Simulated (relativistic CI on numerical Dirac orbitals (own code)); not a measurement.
What each ingredient does to the levels of Cf³⁸⁺

Base calculation: Dirac-Coulomb-Breit CI, orbitals from a KLI potential per configuration, QED by a radiative potential, unscaled Slater integrals.

Configuration list (outside the closed core [Ar] 3d10 4s2): 4p6 4d10 4f14, 4p6 4d10 4f13 5s, 4p6 4d10 4f12 5s2, 4p6 4d10 4f13 5p, 4p6 4d10 4f12 5s 5p, 4p6 4d10 4f13 5d, 4p6 4d10 4f12 5p2, 4p6 4d10 4f12 5s 5d, 4p6 4d9 4f14 5s, 4p6 4d9 4f13 5s2, 4p6 4d10 4f12 5p 5d, 4p6 4d10 4f13 5f, 4p6 4d9 4f13 5s 5p, 4p6 4d9 4f14 5p, 4p6 4d10 4f13 6s, 4p6 4d10 4f12 5d2, 4p6 4d10 4f13 5g, 4p6 4d9 4f13 5p2, 4p6 4d10 4f13 6p, 4p6 4d9 4f13 5s 5d, 4p6 4d8 4f14 5s2, 4p6 4d9 4f14 5d, 4p5 4d10 4f13 5s2, 4p6 4d10 4f13 6d, 4p6 4d9 4f13 5p 5d, 4p5 4d10 4f14 5s, 4p6 4d10 4f13 6f, 4p6 4d8 4f14 5s 5p, 4p5 4d10 4f13 5s 5p, 4p6 4d10 4f13 7s, 4p6 4d9 4f14 5f, 4p6 4d9 4f13 5d2, 4p6 4d10 4f13 7p, 4p6 4d8 4f14 5p2, 4p6 4d8 4f14 5s 5d, 4p5 4d10 4f13 5p2. Levels of other configurations are missing.

The lowest level and the first level of each name with at least 55 % of one term (blank where a level has no safe partner in the second run):

```csv
Level,Base (eV),Shift (eV)
4p6 4d10 4f14 1S_0,0.000,0.000
4p6 4d10 4f13 5s 3F°_4,233.622,+0.032
4p6 4d10 4f13 5s 3F°_2,250.681,+0.030
4p6 4d10 4f13 5p 3D_3,315.451,+0.155
4p6 4d10 4f13 5p 3G_3,332.655,+0.105
4p6 4d10 4f13 5p 3G_5,430.409,+0.094
4p6 4d10 4f13 5p 3F_4,434.059,-0.283
4p6 4d10 4f13 5p 3D_1,445.743,+0.295
4p6 4d10 4f12 5s2 3H_6,477.092,+0.660
4p6 4d10 4f12 5s2 3F_4,478.770,+0.496
4p6 4d10 4f12 5s2 3H_5,493.474,+0.714
4p6 4d10 4f12 5s2 3P_0,495.140,-0.902
4p6 4d10 4f12 5s2 3F_3,496.094,+0.488
4p6 4d10 4f12 5s2 3P_2,501.716,-0.029
4p6 4d10 4f12 5s2 1I_6,503.452,-0.332
4p6 4d10 4f12 5s2 3P_1,505.595,-0.403
4p6 4d10 4f12 5s2 3H_4,511.609,+0.624
4p6 4d10 4f12 5s2 1S_0,530.927,-1.297
4p6 4d10 4f13 5d 3P°_2,554.884,+0.445
4p6 4d10 4f12 5s 5p 3P°_0,567.798,-0.444
4p6 4d10 4f13 5d 3H°_4,574.091,+0.127
```

At this charge energies of transitions that change n are usually good to better than 1 %, and those within a shell (Δn = 0) to a few per cent.

Problem. One thing was changed in a second run, which moved the levels as shown. Which?
A. valence Slater integrals scaled by 0.9
B. QED terms removed
C. Breit term removed
D. configuration mixing switched off
E. only the first 3 configurations

Solution. A. Valence Slater integrals scaled by 0.9. Scaling acts on the splittings between terms and on the mixing, and leaves the fine structure of pure LS terms nearly alone; in jj coupling it moves the levels of one term differently.

LS names give the leading component of a level, which can be under half, so a name can repeat, a term be missing and a line seem to break the LS rules.

Run times: of two timed runs behind this, the shorter took 6.8 s of wall time and the longer 6.9 s, on one thread (processor not recorded).
